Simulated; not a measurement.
Consider the redistribution: `O[SiH]1BO1` + `[SiH3][CH]1[S][GeH2]1` → `[SiH3][SiH]1BO1` + `O[CH]1[S][GeH2]1`.

Program: an electronic-structure code. Geometries: PBE0-D4/def2-TZVP. ΔE: electronic, gas phase. CCSD(T)/CBS adds triple-zeta CCSD(T) − MP2 to the extrapolated MP2 energy (def2 sets, frozen cores). Functionals use def2-TZVPP. For Ge outer-core shells are correlated without core-valence functions, which leaves a few kJ/mol of doubt a bond. Scalar relativity is left out up to krypton. Each species was taken in one conformer, which may not be the lowest.

`O[SiH]1BO1`:

```xyz
7

O     1.455   -0.507   -0.784
Si    0.108   -0.454    0.140
B    -1.372    0.641   -0.260
O    -0.429    1.139    0.568
H     2.289   -0.704   -0.354
H     0.319   -1.250    1.371
H    -2.370    1.134   -0.681
```

`[SiH3][CH]1[S][GeH2]1`:

Cartesian coordinates in Å:
```
Si 0.935 1.092 0.594
C -0.651 0.176 0.272
S -0.790 -1.441 1.191
Ge -0.683 -1.291 -0.988
H 1.001 2.313 -0.256
H 1.034 1.496 2.021
H 2.075 0.199 0.261
H -1.573 0.754 0.311
H -1.970 -1.573 -1.757
H 0.622 -1.725 -1.649
```

`[SiH3][SiH]1BO1`:

Cartesian coordinates in Å:
```
Si 1.454 -0.597 -0.493
Si -0.276 0.387 0.721
B -2.133 0.237 0.309
O -1.451 1.192 -0.329
H 2.249 -1.455 0.428
H 0.877 -1.439 -1.573
H 2.355 0.425 -1.090
H 0.200 1.334 1.763
H -3.277 -0.084 0.263
```

`O[CH]1[S][GeH2]1`:

Cartesian coordinates in Å:
```
O -0.707 -0.934 -1.313
C 0.330 -0.405 -0.554
S 0.754 1.304 -1.012
Ge -0.051 0.773 0.965
H -0.933 -1.797 -0.951
H 1.208 -1.049 -0.492
H 0.903 0.934 2.150
H -1.504 1.174 1.207
```

CCSD(T)/CBS gives +207.4 kJ/mol.

Q: Another level gave +188.2 kJ/mol. Which?
A. PBE/def2-TZVPP
B. r2SCAN-D4/def2-TZVPP
C. B2PLYP/def2-TZVPP
D. CCSD/def2-TZVPP

A: B. r2SCAN-D4 188.2, CCSD/def2-TZVPP 207.0, B2PLYP 200.8, PBE 163.4 kJ/mol.

Largest T1 diagnostic among the species: 0.017.

The D4 term adds +4.5 kJ/mol with B3LYP and +2.3 kJ/mol with PBE0; it sums over pairs of atoms, weighted by their polarisabilities, and B3LYP, whose exchange is more repulsive, gets the larger term. From PBE to PBE0 (25 % exact exchange), in def2-TZVPP and without D4, ΔE moves by +15.5 kJ/mol.

B3LYP here is the variant with VWN-RPA as its local correlation; programs differ in this.

CCSD(T)/CBS has its own doubt, a few kJ/mol and more with outer-core shells, so smaller differences from it don't rank the levels.

Wall-clock times of runs on species here (7 to 10 atoms): PBE0-D4/def2-TZVPP single point (4 runs), 2.1 to 4.7 s each on 2 to 4 threads; r2SCAN-D4/def2-TZVPP single point (4 runs), 3.8 to 8 s each on 2 to 4 threads; PBE0-D4/def2-TZVP relaxation (4 runs), 21 to 38 s each on 2 to 4 threads; CCSD(T)/def2-TZVPP single point (4 runs), 36 s to 3 min each on 2 to 4 threads; PBE0-D4/def2-TZVP vibrational analysis (2 runs), 72 s to 1.8 min each on 2 threads. They ran on Arm Neoverse V1 or Arm Neoverse V2. The hosts were shared, so the times are rough. The program was a development build.
